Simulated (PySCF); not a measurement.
Species: C₅H₃OP.
Numbering: `[P:1]#[C:2][c:3]1[cH:4][cH:5][cH:6][o:7]1` (hydrogens: H8 on C4; H9 on C5; H10 on C6)

Cartesian coordinates in Å at the GFN2-xTB, normal-mode sample at 300 K level; atoms count from 1:
```xyz
10
C5H3OP angstrom
P      3.6767    0.4509   -0.5919
C      2.0939    0.2819   -0.5383
C      0.6897    0.1072   -0.3997
C     -0.0614    0.7691    0.5857
C     -1.3081    0.0316    0.5660
C     -1.1950   -0.9506   -0.3256
O      0.0280   -0.9449   -0.8852
H      0.3364    1.5237    1.2502
H     -2.1765    0.2621    1.1489
H     -1.9328   -1.7576   -0.5423
```

Computed, not measured: PySCF 2.14.0, density-fitted response routines, TDDFT B3LYP/def2-SVPD, vertical, gas phase, core orbitals frozen in the response. This is a thermally displaced structure (GFN2-xTB, normal-mode sample at 300 K), isolated molecule.

Transition dipole moments from the ground state, in atomic units and in the frame of the coordinates above (overall signs are arbitrary), for the states with f of 0.002 or more among the lowest 5:

```
state  E (eV)      μx      μy      μz
   S2   3.826  -1.406  -0.167   0.255
   S3   4.080   0.168   0.039  -0.041
   S4   5.343  -1.607  -0.377   0.166
   S5   5.554   1.111   0.034  -0.267
```

Question: What oscillator strength does each state have?

Answer: f = (2/3) ΔE |μ|² with ΔE in hartree (27.2114 eV).

```tsv
state	|μ|² (au)	|μ| (D)	f
S2	2.070	3.66	0.194
S3	0.031	0.45	0.003
S4	2.751	4.22	0.360
S5	1.307	2.91	0.178
```

Question: What angle do the transition dipoles of S2 and S4 make?

Answer: |cos θ| = |μa·μb| / (|μa| |μb|) = 0.99, so θ ≈ 8° (taken between 0 and 90°, since the signs are arbitrary).

Question: What peak molar absorption coefficient would the strongest computed level give as a lone Gaussian band 0.3 eV wide at half height?

Answer: ε(max) = 2.175×10⁸ f / FWHM, with the width in cm⁻¹. S4: 2.175×10⁸ × 0.3601 / 2420 ≈ 32000 L mol⁻¹ cm⁻¹.

The TDDFT B3LYP/def2-SVPD run behind this (10 atoms in its input) needed 20 s on one thread of Arm Neoverse V1, with a peak memory of 0.73 GiB. The host was shared with other jobs.
